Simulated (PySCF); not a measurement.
## Magnetic susceptibility: `C#C[C@]1(F)C#[N+][AlH2-][CH2]1`, C5H5AlFN

Cartesian coordinates in Å; atom numbers follow the order of the lines, from 1:
```xyz
13

C    -2.273   -0.042   -3.470
C    -2.332    0.014   -2.276
C    -2.404    0.018   -0.826
F    -3.244   -0.987   -0.384
C    -2.792    1.336   -0.362
N    -2.688    2.420    0.036
Al   -0.718    2.002    0.435
C    -1.018    0.016   -0.144
H    -2.205   -0.080   -4.517
H    -0.063    2.955   -0.584
H    -0.683    2.223    1.959
H    -0.321   -0.548   -0.774
H    -1.138   -0.569    0.784
```

Theory: GIAO BHandHLYP/pcSseg-1 magnetisability, rotational g tensor and spin-rotation constants, non-relativistic, gas phase in PySCF 2.14.0. Geometry: GFN2-xTB.

Q: How diamagnetic is it, and how anisotropic?

A: Isotropic -1152 × 10⁻³⁰ J/T², or -69.4 × 10⁻⁶ cm³/mol; principal values -1182, -1157, -1117 × 10⁻³⁰ J/T², anisotropy 57 × 10⁻³⁰ J/T² (root of half the summed squared differences of the principal values). The susceptibility is in cgs units.

Q: Split it along the inertial axes a, b, c into diamagnetic and paramagnetic parts about the centre of mass, with the quadrupole moment.

A: 
| axis | χ (10⁻⁶ cm³/mol) | diamagnetic (10⁻⁶ cm³/mol) | paramagnetic (10⁻⁶ cm³/mol) | summed x² of all electrons (Å²) | quadrupole Θ (D Å) |
| --- | --- | --- | --- | --- | --- |
| a | -70.6 | -505.2 | 434.6 | 177.4 | -3.81 |
| b | -69.9 | -967.3 | 897.4 | 68.5 | +0.61 |
| c | -67.7 | -1043.2 | 975.6 | 50.6 | +3.20 |

Anisotropies 2χaa − χbb − χcc = -3.6 and 2χbb − χaa − χcc = -1.5 × 10⁻⁶ cm³/mol. Θ is traceless in Buckingham's convention.

Q: And the rotational g tensor?

A: 
| axis | rotational constant (GHz) | g | nuclear part | electronic part |
| --- | --- | --- | --- | --- |
| a | 2.8495 | -0.0333 | 0.5485 | -0.5818 |
| b | 1.3175 | -0.0174 | 0.5380 | -0.5555 |
| c | 1.2127 | -0.0182 | 0.5376 | -0.5558 |

Asymmetric top; isotopes 27Al, 12C, 19F, 1H, 14N; no vibrational averaging.

Timing: the PySCF run behind this (13 atoms in its input) needed 35 s of wall time on one thread of Arm Neoverse V1, with a peak memory of 0.77 GiB. The host was shared with other jobs, which can slow a run.
